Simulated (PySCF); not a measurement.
# SMILES FC[C@H]1C=CC=CC1, C$_{7}$H$_{9}$F

Geometry (Å), atoms numbered from 1 in this order:
```xyz
17

F    -2.8575    1.1472    0.1100
C    -2.1052    0.0225    0.3474
C    -0.7253    0.1511   -0.2939
C     0.0813    1.2396    0.3623
C     1.4110    1.2055    0.3625
C     2.1210    0.0854   -0.2273
C     1.4739   -1.0377   -0.5286
C     0.0098   -1.1916   -0.2331
H    -2.0308   -0.0832    1.4351
H    -2.6633   -0.8214   -0.0723
H    -0.8766    0.4374   -1.3453
H    -0.4701    2.0733    0.7694
H     1.9929    2.0060    0.7938
H     3.1818    0.1890   -0.3993
H     1.9871   -1.8965   -0.9353
H    -0.4450   -1.8978   -0.9298
H    -0.0922   -1.6167    0.7744
```

Method: PySCF, quadratic response BHandHLYP/def2-SVPD first hyperpolarisability, Taylor convention, gas phase. Geometry: GFN2-xTB.

Problem. Give the tensor of the static β(0;0,0) in the axes of these coordinates.

Solution. In au, Taylor convention; rows are the first index (the induced dipole):
```
      xx     yy     zz     xy     xz     yz
x  -39.4  -10.6  +12.9  +12.9  -10.2   -4.0
y  +12.9  +36.2  +18.2  -10.6   -4.0   +1.2
z  -10.2   +1.2  -12.1   -4.0  +12.9  +18.2
```
Norm of βᵢ = ⅓ Σⱼ (βᵢⱼⱼ + βⱼᵢⱼ + βⱼⱼᵢ): 79.8 au, hyper-Rayleigh value 32.1 au.

The PySCF run behind this (17 atoms in its input) took 43 s of wall time on one thread of Intel Xeon Platinum 8488C, with a peak memory of 0.91 GiB. The host was shared, so the time is rough.
